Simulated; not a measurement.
```yaml
crystal:
  periodic: [true, true, true]
  atoms:
    - {symbol: C, position_ang: [0.361976, -2.404596, -1.042845]}
    - {symbol: C, position_ang: [0.874825, -1.077428, -0.497916]}
    - {symbol: B, position_ang: [-0.204174, -0.081689, 0.048905]}
    - {symbol: F, position_ang: [-1.420263, -0.563878, 0.327291]}
    - {symbol: C, position_ang: [0.054600, 1.444755, 0.288873]}
    - {symbol: C, position_ang: [-0.942879, 2.171853, 1.182103]}
    - {symbol: H, position_ang: [-0.279198, -2.253624, -1.914756]}
    - {symbol: H, position_ang: [-0.233616, -2.934575, -0.296793]}
    - {symbol: H, position_ang: [1.180035, -3.062026, -1.345880]}
    - {symbol: H, position_ang: [1.501260, -0.560984, -1.235231]}
    - {symbol: H, position_ang: [1.559323, -1.257285, 0.346291]}
    - {symbol: H, position_ang: [1.082267, 1.585270, 0.645032]}
    - {symbol: H, position_ang: [0.061100, 1.899662, -0.714442]}
    - {symbol: H, position_ang: [-1.962690, 2.060523, 0.808226]}
    - {symbol: H, position_ang: [-0.929841, 1.771192, 2.198668]}
    - {symbol: H, position_ang: [-0.725529, 3.240431, 1.246772]}
basis:
  gaussian: {orbitals: def2-TZVPD, fitting: {mean_field: cc-pVTZ-jkfit}}
total_charge: -1
magnetization: {spin_polarized: true, initial_magnetization: 1}
hamiltonian: {xc: {name: r2SCAN0}, dispersion: d3bjatm}
```

```sh
$ dft run in.yaml --threads 4 --pin off --events-out ev --progress --plain --max-ram 11315MiB
```

Output, abridged:

```
Error: YAML parse error: error: line 2 column 3: crystal: missing field `lattice` (a structure is typed as `lattice` and `atoms`, a molecule's as `atoms` in Å alone, or read from a run's directory, `checkpoint`)
 --> <input>:2:3
1 | crystal:
2 |   periodic: [true, true, true]
3 |   atoms:
4 |     - {symbol: C, position_ang: [0.361976, -2.404596, -1.042845]}
```

Something in this input is off. What?

The molecule is marked periodic without a cell. The input was rejected before any iteration.
